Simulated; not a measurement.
Isolated molecules relaxed with PBE0-D4/def2-TZVP; ΔE leaves out vibrations. CBS: MP2 limit from def2 TZ/QZ plus the TZ coupled-cluster correction, frozen cores. This one scheme is used for every species. Functionals use def2-TZVPP. B3LYP here is the variant with VWN-RPA as its local correlation; programs differ in this. HSE06 is defined as in plane-wave codes. For Ge outer-core shells are correlated without core-valence functions, which leaves a few kJ/mol of doubt a bond. Scalar relativity is left out up to krypton. Each species was taken in one conformer, which may not be the lowest.

`C[S][Ge][F]` + H₂ → `C[S][GeH]` + H–F  (hydrogenolysis of a Ge–F bond)

```json
{"level": "PBE-D4", "ΔE (kJ/mol)": "93.6", "difference from CCSD(T)/CBS": "11.2"}
{"level": "revPBE-D4", "ΔE (kJ/mol)": "94.6", "difference from CCSD(T)/CBS": "12.2"}
{"level": "B97M-V", "ΔE (kJ/mol)": "93.7", "difference from CCSD(T)/CBS": "11.3"}
{"level": "B3LYP-D4", "ΔE (kJ/mol)": "96.9", "difference from CCSD(T)/CBS": "14.5"}
{"level": "r2SCANh-D4", "ΔE (kJ/mol)": "93.5", "difference from CCSD(T)/CBS": "11.1"}
{"level": "BLYP", "ΔE (kJ/mol)": "103.3", "difference from CCSD(T)/CBS": "20.9"}
{"level": "HSE06", "ΔE (kJ/mol)": "81.3", "difference from CCSD(T)/CBS": "-1.1"}
{"level": "MP2/def2-TZVPP", "ΔE (kJ/mol)": "86.5", "difference from CCSD(T)/CBS": "4.1"}
{"level": "SCS-MP2/def2-TZVPP", "ΔE (kJ/mol)": "87.6", "difference from CCSD(T)/CBS": "5.2"}
{"level": "CCSD/def2-TZVPP", "ΔE (kJ/mol)": "77.8", "difference from CCSD(T)/CBS": "-4.6"}
{"level": "CCSD(T)/CBS", "ΔE (kJ/mol)": "82.4", "difference from CCSD(T)/CBS": "0"}
```

Largest T1 diagnostic among the species: 0.015.

From PBE to PBE0 (25 % exact exchange), in def2-TZVPP and without D4, ΔE moves by −10.5 kJ/mol. Leaving LDA and LC-ωPBE aside and taking each functional with its dispersion term where it has one, the values, not all of them listed here, spread over 26.2 kJ/mol, from PBE-QIDH to BLYP-D4. LDA lies −5.2 kJ/mol from PBE without D4.

CCSD(T)/CBS has its own doubt, a few kJ/mol and more with outer-core shells, so smaller differences from it don't rank the levels.

Wall times of runs on species here (2 to 7 atoms): BLYP-D4/def2-TZVPP single point (4 runs), 0.1 to 0.95 s each; PBE-D4/def2-TZVPP single point (4 runs), 0.1 to 1.1 s each; B3LYP-D4/def2-TZVPP single point (4 runs), 0.1 to 2.1 s each; r2SCANh-D4/def2-TZVPP single point (4 runs), 0.2 to 2.3 s each; PBE0-D4/def2-TZVP relaxation (4 runs), 0.15 to 12 s each; PBE0-D4/def2-TZVP vibrational analysis (4 runs), 0.15 to 48 s each. They ran on 2 to 4 threads of Arm Neoverse V2 or Intel Xeon Platinum 8488C (where recorded). Some hosts were shared with other jobs. The program was a development build.
